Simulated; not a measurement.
A nudged elastic band was laid between two geometries of Cl$_{2}$GaH$_{4}$N (8 atoms, charge 0, multiplicity 1).

Level of theory: RKS B3LYP-D4/def2-SVP.

| Item | Value |
| --- | --- |
| movable images | 7 |
| climbing image | yes |
| spring | 5.0 eV/Å² |
| optimiser | quadratic models (default) |
| start path | through a guess of the saddle point |
| force threshold | 0.05 eV/Å |
| iteration limit | 60 |
| end points | relaxed |

Image 0:

```xyz
8
Properties=species:S:1:pos:R:3
Ga 0.008 0.010 0.251
H -0.169 0.943 1.487
Cl 1.959 -0.070 -0.761
Cl -1.687 -0.286 -1.120
N 0.055 -1.984 0.966
H -0.705 -2.491 0.505
H 0.944 -2.394 0.664
H -0.035 -2.106 1.977
```

Image 8:

```xyz
8
Properties=species:S:1:pos:R:3
Ga 0.111 -0.777 -0.592
H -0.154 0.313 2.760
Cl 1.945 0.279 -0.946
Cl -1.716 -0.013 -1.417
N 0.099 -2.266 0.420
H -0.729 -2.836 0.549
H 0.946 -2.705 0.763
H -0.133 -0.374 2.433
```

(1) What changes between the two ends?

(2) What energy profile does the band end with?

(3) What is the geometry of the highest image?

(4) What are the harmonic wavenumbers there?

The band took 12 iterations and about 7 core-minutes.

Results:

(1) Bonds broken: Ga1–H2, N5–H8. Bonds formed: H2–H8. Cl2GaH4N becomes Cl2GaH2N + H2.

(2) It converged. The highest image is number 4 of 0 to 8, 197.5 kJ/mol above the first end and 83.3 kJ/mol above the last; the last end lies 114.2 kJ/mol above the first. A vibrational analysis at the climbing image gives one clearly imaginary mode, 1249i cm⁻¹: a first-order saddle point. The orbitals stay closed-shell, which can raise the energy where a bond breaks towards radicals; this wasn't checked here.

```json
{"image": "0", "path coordinate (Å)": "0.00", "energy (kJ/mol)": "0.0", "Ga1–H2 (Å)": "1.56", "N5–H8 (Å)": "1.02", "H2–H8 (Å)": "3.09"}
{"image": "1", "path coordinate (Å)": "0.48", "energy (kJ/mol)": "6.7", "Ga1–H2 (Å)": "1.56", "N5–H8 (Å)": "1.02", "H2–H8 (Å)": "2.61"}
{"image": "2", "path coordinate (Å)": "0.96", "energy (kJ/mol)": "29.8", "Ga1–H2 (Å)": "1.57", "N5–H8 (Å)": "1.02", "H2–H8 (Å)": "2.08"}
{"image": "3", "path coordinate (Å)": "1.44", "energy (kJ/mol)": "96.4", "Ga1–H2 (Å)": "1.66", "N5–H8 (Å)": "1.08", "H2–H8 (Å)": "1.50"}
{"image": "4", "path coordinate (Å)": "1.91", "energy (kJ/mol)": "197.5", "Ga1–H2 (Å)": "1.87", "N5–H8 (Å)": "1.45", "H2–H8 (Å)": "0.99"}
{"image": "5", "path coordinate (Å)": "2.47", "energy (kJ/mol)": "143.2", "Ga1–H2 (Å)": "2.28", "N5–H8 (Å)": "1.98", "H2–H8 (Å)": "0.78"}
{"image": "6", "path coordinate (Å)": "3.03", "energy (kJ/mol)": "117.3", "Ga1–H2 (Å)": "2.74", "N5–H8 (Å)": "2.51", "H2–H8 (Å)": "0.76"}
{"image": "7", "path coordinate (Å)": "3.59", "energy (kJ/mol)": "114.2", "Ga1–H2 (Å)": "3.21", "N5–H8 (Å)": "2.92", "H2–H8 (Å)": "0.76"}
{"image": "8", "path coordinate (Å)": "4.15", "energy (kJ/mol)": "114.2", "Ga1–H2 (Å)": "3.54", "N5–H8 (Å)": "2.77", "H2–H8 (Å)": "0.76"}
```

(3) 
```xyz
8
Properties=species:S:1:pos:R:3
Ga 0.059 -0.405 -0.083
H -0.158 0.059 1.715
Cl 1.982 0.300 -0.764
Cl -1.746 0.070 -1.158
N 0.071 -2.098 0.876
H -0.689 -2.767 0.734
H 0.956 -2.605 0.936
H -0.105 -0.932 1.714
```

(4) 1248i, 121, 123, 175, 237, 382, 445, 476, 586, 683, 764, 767, 1406, 1479, 1655, 1850, 3489, 3592 cm⁻¹.

Time of the run: 3.7 min on 2 threads of Arm Neoverse V2, on a shared host, peak memory 0.24 GiB.
